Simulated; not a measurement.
The numbers below are computed, except where a source is named.
Species: Rf2+. Configuration: [Hg] 5f14 6p5.5 7s2 7p0.5 (fractional occupations, a model configuration).

Code: a radial shooting solver on a logarithmic mesh with Libxc functionals. Model: Dirac Kohn-Sham, PBEsol, spin-unpolarised, spherical densities, finite nucleus; open shells fill j = l - 1/2 first; Fermi nuclear charge, rms radius 5.95 fm (estimated from 0.836 A^(1/3) + 0.57 fm).

Energy parts (hartree):
| part | energy |
|---|---|
| total | -38702.7659 |
| kinetic | 51334.2387 |
| electron-nucleus | -103510.5719 |
| Hartree | 14069.5846 |
| exchange-correlation | -596.0172 |

Orbitals (lengths in bohr, moments of r in powers of bohr; <r^-3> diverges for s and p1/2):
| orbital | occ. | eigenvalue (hartree) | <r^2> | <r^-3> | <1/r> |
|---|---|---|---|---|---|
| 1s1/2 | 2 | -5773.127 | 0.0001815 | - | 155.7 |
| 2s1/2 | 2 | -1133.266 | 0.002614 | - | 40.67 |
| 2p1/2 | 2 | -1099.952 | 0.001736 | - | 40.86 |
| 2p3/2 | 4 | -835.8009 | 0.002888 | 55690 | 26.31 |
| 3s1/2 | 2 | -297.4156 | 0.01706 | - | 14.52 |
| 3p1/2 | 2 | -281.5898 | 0.01507 | - | 14.48 |
| 3p3/2 | 4 | -218.8183 | 0.02106 | 14600 | 10.61 |
| 3d3/2 | 4 | -193.9524 | 0.01555 | 2631 | 10.51 |
| 3d5/2 | 6 | -182.2875 | 0.01710 | 1864 | 9.847 |
| 4s1/2 | 2 | -81.58144 | 0.07731 | - | 6.222 |
| 4p1/2 | 2 | -74.06979 | 0.07574 | - | 6.125 |
| 4p3/2 | 4 | -56.72966 | 0.1008 | 4119 | 4.801 |
| 4d3/2 | 4 | -44.92320 | 0.09715 | 715.4 | 4.631 |
| 4d5/2 | 6 | -41.92241 | 0.1046 | 490.4 | 4.395 |
| 4f5/2 | 6 | -26.36303 | 0.09260 | 129.6 | 4.168 |
| 4f7/2 | 8 | -25.51029 | 0.09596 | 119.0 | 4.079 |
| 5s1/2 | 2 | -19.91465 | 0.3096 | - | 2.847 |
| 5p1/2 | 2 | -16.71819 | 0.3266 | - | 2.738 |
| 5p3/2 | 4 | -12.06203 | 0.4351 | 1097 | 2.223 |
| 5d3/2 | 4 | -7.39353 | 0.5147 | 166.0 | 2.006 |
| 5d5/2 | 6 | -6.71391 | 0.5579 | 111.2 | 1.909 |
| 5f5/2 | 6 | -1.48538 | 1.013 | 17.67 | 1.434 |
| 5f7/2 | 8 | -1.37460 | 1.078 | 15.74 | 1.392 |
| 6s1/2 | 2 | -3.60955 | 1.449 | - | 1.196 |
| 6p1/2 | 2 | -2.60542 | 1.749 | - | 1.077 |
| 6p3/2 | 3.5 | -1.82831 | 2.535 | 170.3 | 0.8611 |
| 6d3/2 | 0 | -0.76407 | 5.072 | 13.59 | 0.6039 |
| 6d5/2 | 0 | -0.71030 | 5.651 | 8.651 | 0.5686 |
| 7s1/2 | 2 | -0.78819 | 8.567 | - | 0.4570 |
| 7p1/2 | 0.5 | -0.57510 | 11.67 | - | 0.3892 |
| 7p3/2 | 0 | -0.47093 | 15.80 | 24.77 | 0.3328 |

The highest occupied level is 7p1/2 at -15.649 eV. The configuration is held as typed, so some empty levels lie below it. The electron density at the nucleus is 1.716e+07 e/bohr^3. The density falls to 0.001 e/bohr^3 at r = 4.40 bohr. Summed over all electrons, <r^2> = 64.75 bohr^2, which gives a Langevin (diamagnetic) susceptibility term of -51.3 x 10^-6 cm^3/mol.

The calculation behind this took 0.22 s of wall time on one thread (processor not recorded).
